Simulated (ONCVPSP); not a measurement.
Building the ONCV potential for Lu (BLYP, scalar-relativistic).

```
Element                 : Lu
Generator               : ONCVPSP 4.0.1
Type                    : optimised norm-conserving Vanderbilt (ONCV)
Functional              : BLYP
Relativity              : scalar-relativistic
Frozen core             : [Kr] 4d10
Valence charge          : 25
Reference configuration : 4f14 5s2 5p6 5d2 6s1
Partial waves           : 5s+6s: rc 1.65 bohr, ncon 4, nbas 7, qcut 6.9 1/bohr, 2 projectors; 5p: rc 1.35 bohr, ncon 4, nbas 8, qcut 5.4 1/bohr, 2 projectors, debl 2.6 Ha; 5d: rc 3.65 bohr, ncon 4, nbas 8, qcut 5.1 1/bohr, 2 projectors, debl 3.4 Ha; 4f: rc 1.25 bohr, ncon 4, nbas 8, qcut 13.9 1/bohr, 2 projectors, debl 0.7 Ha
Local potential         : polynomial inside 1.20 bohr (lpopt 5, dvloc0 4 Ha)
Core correction         : Teter function fitted to the true core (icmod 2), fcfact 0.35
```

All-electron outer shells of the reference configuration (BLYP, scalar-relativistic, ld1.x):

| shell | level (eV) | outermost node (bohr) | outermost maximum (bohr) |
| --- | --- | --- | --- |
| 4d | -190.70 | 0.23 | 0.48 |
| 5s | -59.87 | 0.57 | 1.04 |
| 5p | -30.55 | 0.61 | 1.19 |
| 4f | -8.45 | – | 0.47 |
| 6s | -4.36 | 1.42 | 3.08 |
| 5d | -1.25 | 0.68 | 1.92 |

Results:

```
Cutoffs needed             : 90 Ha and 112 Ha (the cutoffs (Ha) at which the residual kinetic energy of the hardest occupied pseudo-wave falls to 1 and 0.1 mHa per electron)
Ghost test                 : no bound ghost flagged; GHOST(+) flagged for s at 215.4 eV
Configuration tests        : 1 of 4 tests not solved or not reliable
rms error of d²Exc/dni dnj : 3.65 mHa without and 1.52 mHa with the model core
```

Generation and tests took about 9.2 s on one core of a shared server CPU.
